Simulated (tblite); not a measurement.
C₇H₉NOSi.
Geometry (GFN2-xTB, Å), atoms numbered from 1 in this order:
```xyz
19
C7H9NOSi angstrom
N      4.7554    0.9806   -1.0919
C      3.9605    0.4838   -0.4386
C      2.9461   -0.1345    0.3737
C      1.5469    0.2305   -0.1311
O      0.6171   -0.4106    0.7091
C     -0.7032   -0.2212    0.4408
C     -1.2729    0.5059   -0.5352
Si    -3.1374    0.3743   -0.3863
C     -2.9157   -0.7493    1.1155
C     -1.6141   -0.9154    1.3545
H      3.0747   -1.2199    0.3451
H      3.0614    0.1991    1.4085
H      1.4184   -0.1051   -1.1703
H      1.4034    1.3202   -0.0988
H     -0.7102    1.0596   -1.2659
H     -3.7782   -0.3055   -1.5133
H     -3.8012    1.6364   -0.0558
H     -3.6741   -1.2124    1.7235
H     -1.1870   -1.5073    2.1505
```

Computed with GFN2-xTB (tblite): harmonic, unscaled wavenumbers at the GFN2-xTB geometry, gas phase. Errors from tens to a few hundred cm⁻¹ against measured bands are possible. Modes of hydrogen on silicon can be 10 to 20 % off. One conformer, not necessarily the lowest.

Harmonic wavenumbers (cm⁻¹): 35.7, 67.3, 73.1, 135.6, 185.4, 190.9, 274.5, 279.2, 386.1, 397.8, 477.6, 480.8, 499.3, 548.5, 573.6, 590.4, 626.4, 743.8, 750.1, 780.2, 786.4, 806.1, 847.6, 912.5, 932.7, 998.2, 1022.7, 1061.1, 1070.7, 1102.6, 1150.6, 1155.6, 1222.8, 1241.6, 1255.7, 1317.2, 1345.8, 1424.9, 1486.8, 1575.0, 1622.1, 2245.2, 2249.8, 2417.6, 2875.3, 2902.6, 2965.9, 2976.9, 3074.5, 3104.2, 3114.1.

A = 3980, B = 432.4, C = 393.8 MHz; mass 151.045 u (most abundant isotopes); point group Cs, symmetry number 1.

Problem. Zero-point energy?

Solution. ½Σν̃ = 30181 cm⁻¹ = 361.04 kJ/mol.

Problem. What is S at 400 K and 1 bar for an ideal gas of classical rigid rotors and harmonic oscillators?

Solution. Translation 177.54, rotation 131.44, vibration 184.52: S = 493.5 J/(mol K).

Problem. And Cp and H(400 K) − H(0)?

Solution. Cp = 221.07 J/(mol K), of which vibrations give 187.81 (their classical limit is 51 R = 424.0); H(400 K) − H(0) = 51.42 kJ/mol without the zero-point energy, 38.12 from vibrations.

Problem. Blend soft modes into free rotors: weight 1/[1 + (100 cm⁻¹/ν̃)⁴] for the oscillator and the rest for a rotor with moment μB/(μ + B), μ = h/(8π²ν), B = 10⁻⁴⁴ kg m². What vibrational entropy results?

Solution. 167.73 J/(mol K) in place of 184.52, which changes −T·S at 400 K by +6.72 kJ/mol.

Problem. How do the functions run with temperature in this model?

Solution. 
```
 T (K)  S (J/(mol K))  Cp (J/(mol K))  H − H(0) (kJ/mol)  G − H(0) (kJ/mol)  ln q(vib)
    50          257.2            58.1               2.21             -10.64       0.76
   100          304.6            80.9               5.70             -24.76       2.16
298.15          435.2           176.6              31.10             -98.65       7.81
373.15          478.5           210.1              45.63            -132.93       9.96
   500          546.8           256.6              75.37            -198.03      13.58
   750          663.6           318.7             147.94            -349.80      20.42
  1000          761.1           357.8             232.84            -528.24      26.70
```

q(vib) and H(0) count from the zero-point level.

Problem. What must be added to the electronic energy to get the Gibbs energy at 400 K and 1 bar?

Solution. ZPE + [H(400 K) − H(0)] − T·S = 361.04 + 51.42 − 197.40 = 215.06 kJ/mol.

Hindered rotation and anharmonicity are outside this model. Other conformers, if any are populated, would add a mixing term that is left out.

The GFN2-xTB harmonic vibrations run behind this (19 atoms in its input) took 0.86 s on one thread of Arm Neoverse V1. The host was shared with other jobs.
